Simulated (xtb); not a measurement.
Input for xtb:
```
$ xtb mol.xyz --gfn 1 --opt --json

# file mol.xyz
6

B     -0.80667285     0.03678025     0.02422815
N      0.59793403    -0.04673303     0.02365848
H     -1.38864087    -0.95342305    -0.03643338
H     -1.28228350     1.05518631    -0.00923187
H      1.22502700     0.77911035     0.02247224
H      1.11464219    -0.88293887    -0.02868305
```

Question: Predict the HOMO-LUMO gap from xtb with GFN1-xTB.

Answer: 6.18 eV

Question: Estimate the total energy at the end of the optimisation that GFN1-xTB returns for this input.

Answer: -6.7649 Eh
